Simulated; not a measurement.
`[CH3][GeH]([F])[InH2]` + `CCO` → `C[CH](O)[InH2]` + `[CH3][GeH2][F]`  (formal exchange of groups at the In–Ge bond)

Program: an electronic-structure code. Geometries: PBE0-D4/def2-TZVP. ΔE: electronic, gas phase. CBS: MP2 limit from def2 TZ/QZ plus the TZ coupled-cluster correction, frozen cores. DFT in def2-TZVPP. def2 core potentials past Kr. For Ge, In outer-core shells are correlated without core-valence functions, which leaves a few kJ/mol of doubt a bond. Scalar relativity is left out up to krypton. Each species was taken in one conformer, which may not be the lowest.

| species | ωB97X-V energy (Eh) |
| --- | --- |
| `[CH3][GeH]([F])[InH2]` | -2408.53101 |
| `CCO` | -155.05506 |
| `C[CH](O)[InH2]` | -345.72878 |
| `[CH3][GeH2][F]` | -2217.82551 |

Question: Work out ΔE.

Answer: ΔE = (-345.72878) + (-2217.82551) − (-2408.53101) − (-155.05506) = 0.03178 Eh = +83.4 kJ/mol. CCSD(T)/CBS gives +81.7 kJ/mol.

Largest T1 diagnostic among the species: 0.013.

Leaving LDA and LC-ωPBE aside and taking each functional with its dispersion term where it has one, the values, not all of them listed here, spread over 10.9 kJ/mol, from B97M-V to BHLYP-D4. LDA lies −6.3 kJ/mol from PBE without D4. In def2-TZVPP, CCSD(T) changes the Hartree–Fock value by −14.2 kJ/mol (the triples alone add −2.5 kJ/mol) and MP2 changes it by −16.1 kJ/mol.

Wall times of runs on species here (8 to 11 atoms): PBE0-D4/def2-TZVPP single point (4 runs), 2.1 to 3.7 s each; CCSD(T)/def2-TZVPP single point (4 runs), 30 s to 4.6 min each. They ran on 2 to 4 threads of Arm Neoverse V1 or Arm Neoverse V2 (where recorded). Some hosts were shared, so the times are rough. The program was a development build.
